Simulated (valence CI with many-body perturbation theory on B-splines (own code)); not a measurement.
Values are calculated unless marked as measured or tabulated.
## Ladder of approximations for Th LXXXIII

Level of theory: configuration interaction combined with many-body perturbation theory (CI+MBPT): six valence electrons over a frozen Dirac-Fock core [He], radial functions for each j: 9 s, 9 p, 8 d, 6 f, 3 g, 1 h, with the one-electron correlation potential Σ1 (screened to all orders), the two-electron term Σ2, the three-electron term Σ3, Breit, model QED; selected single and double excitations, second order for the rest, scaled by the run's own slope (own B-spline code, finite nucleus).

The last digits are not significant, and no measured levels were compared; by estimate large intervals hold to a few tenths of a per cent, small ones and those within an open d or f shell to about a per cent. Among the levels kept, up to 1900 cm⁻¹ of a level comes from second order outside the variational space, and about a tenth of that is noise between levels of different J, which matters for small intervals.

Each rung adds one term. CI alone is the Dirac-Coulomb CI over the frozen core; QED comes last and gives the full result, which names the levels. Energies are above (2s^2 2p1/2^2 2p3/2^2) J=2 on the same rung, in eV.

Levels are named by their leading jj configuration (3d3/2^4 stands for four electrons in 3d with j = 3/2), which in mixed levels can hold well under half, so a name can repeat and another be missing.

```csv
Level,CI alone,+ Σ1,+ Σ2,+ Σ3,+ Breit,Full
(2s^2 2p1/2^2 2p3/2^2) J=0,66,66,67,67,83,82
(2s^2 2p1/2 2p3/2^3) J=1,3574,3574,3574,3574,3538,3541
(2s^2 2p1/2 2p3/2^3) J=2,3606,3606,3606,3606,3556,3558
(2s 2p1/2^2 2p3/2^3) J=2,4146,4146,4145,4145,4135,4101
(2s 2p1/2^2 2p3/2^3) J=1,4253,4253,4252,4252,4247,4213
(2s^2 2p3/2^4) J=0,7214,7215,7215,7215,7141,7145
(2s 2p1/2 2p3/2^4) J=0,7737,7737,7737,7737,7692,7661
(2s 2p1/2 2p3/2^4) J=1,7790,7790,7790,7789,7735,7704
(2p1/2^2 2p3/2^4) J=0,8442,8442,8441,8440,8429,8362
(2s^2 2p1/2^2 2p3/2 3s) J=2,12759,12760,12760,12759,12743,12748
(2s^2 2p1/2^2 2p3/2 3s) J=1,12770,12771,12771,12770,12754,12760
(2s^2 2p1/2^2 2p3/2 3p1/2) J=1,12926,12926,12926,12926,12923,12917
(2s^2 2p1/2^2 2p3/2 3p1/2) J=2,12931,12931,12931,12931,12923,12918
(2s^2 2p1/2^2 2p3/2 3p3/2) J=3,13962,13962,13962,13962,13940,13936
(2s^2 2p1/2^2 2p3/2 3p3/2) J=1,13961,13962,13962,13961,13942,13937
(2s^2 2p1/2^2 2p3/2 3p3/2) J=2,13998,13999,13999,13998,13980,13975
(2s^2 2p1/2^2 2p3/2 3p3/2) J=0,14027,14027,14028,14028,14015,14011
(2s^2 2p1/2^2 2p3/2 3d3/2) J=2,14115,14115,14115,14115,14096,14090
(2s^2 2p1/2^2 2p3/2 3d3/2) J=3,14128,14129,14129,14129,14106,14099
```

**Question.** How does the ionisation energy move along the ladder, and which term matters most?

**Answer.** CI alone 24973, + Σ1 24973, + Σ2 24974, + Σ3 24973, + Breit 24945, + QED 24939 eV. The largest step is Breit, -28 eV. NIST lists 24940 ± 170 eV (theoretical).

Cost: the calculation behind this took 4.5 min of wall time on one thread of Intel Xeon at 2.3 GHz. The host was shared with other jobs.
